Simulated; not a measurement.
Species: neutral lutetium. Configuration: [Xe] 4f14 5d1 6s2.

Calculated with a radial shooting solver on a logarithmic mesh with Libxc functionals: scalar-relativistic Kohn-Sham, XLYP, spin-polarised, spherical densities, finite nucleus; open shells are filled with parallel spins first (spin-orbit coupling, left out, can overturn this in heavy ions); Fermi nuclear charge, rms radius 5.37 fm.

Energy parts (eV):
| part | energy |
|---|---|
| total | -396286.55 |
| kinetic | 432906.89 |
| electron-nucleus | -976403.01 |
| Hartree | 155424.49 |
| exchange-correlation | -8214.92 |

Orbitals (lengths in bohr, moments of r in powers of bohr):
| orbital | occ. | eigenvalue (eV) | <r^2> | <r^4> |
|---|---|---|---|---|
| 1s up | 1 | -63236.39 | 0.0005121 | 7.071e-07 |
| 1s down | 1 | -63236.39 | 0.0005121 | 7.071e-07 |
| 2s up | 1 | -10764.84 | 0.007919 | 0.0001081 |
| 2s down | 1 | -10764.82 | 0.007919 | 0.0001081 |
| 2p up | 3 | -9472.234 | 0.006493 | 0.00008341 |
| 2p down | 3 | -9472.218 | 0.006493 | 0.00008341 |
| 3s up | 1 | -2439.211 | 0.05168 | 0.004024 |
| 3s down | 1 | -2439.212 | 0.05168 | 0.004024 |
| 3p up | 3 | -2051.187 | 0.05225 | 0.004284 |
| 3p down | 3 | -2051.188 | 0.05225 | 0.004284 |
| 3d up | 5 | -1584.794 | 0.04343 | 0.003332 |
| 3d down | 5 | -1584.787 | 0.04343 | 0.003332 |
| 4s up | 1 | -485.1854 | 0.2580 | 0.09682 |
| 4s down | 1 | -485.1791 | 0.2580 | 0.09682 |
| 4p up | 3 | -357.8276 | 0.2935 | 0.1290 |
| 4p down | 3 | -357.8223 | 0.2935 | 0.1290 |
| 4d up | 5 | -191.5986 | 0.3481 | 0.1980 |
| 4d down | 5 | -191.5898 | 0.3481 | 0.1979 |
| 4f up | 7 | -9.3670 | 0.7068 | 1.605 |
| 4f down | 7 | -9.3064 | 0.6999 | 1.558 |
| 5s up | 1 | -60.8849 | 1.549 | 3.600 |
| 5s down | 1 | -60.6610 | 1.544 | 3.575 |
| 5p up | 3 | -31.5641 | 2.231 | 7.940 |
| 5p down | 3 | -31.2439 | 2.221 | 7.873 |
| 5d up | 1 | -1.7970 | 10.84 | 299.0 |
| 5d down | 0 | -1.4221 | 12.04 | 391.2 |
| 6s up | 1 | -4.6771 | 14.94 | 364.7 |
| 6s down | 1 | -4.3591 | 15.53 | 399.1 |
| 6p up | 0 | -1.3104 | 35.69 | 2282 |
| 6p down | 0 | -1.1645 | 38.41 | 2649 |

The highest occupied level is 5d up at -1.797 eV. Spin moment in Bohr magnetons: 1. For comparison, the ionisation energy in NIST's Atomic Spectra Database is 5.426 eV (measured). In exact Kohn-Sham theory the highest level is minus the ionisation energy, but local and semilocal functionals leave it too shallow, through self-interaction and a potential that decays too fast; potentials with the right tail come closer. The density falls to 0.001 e/bohr^3 at r = 5.05 bohr.

Time and hardware: the calculation behind this took 0.39 s (wall time) on one thread (processor not recorded).
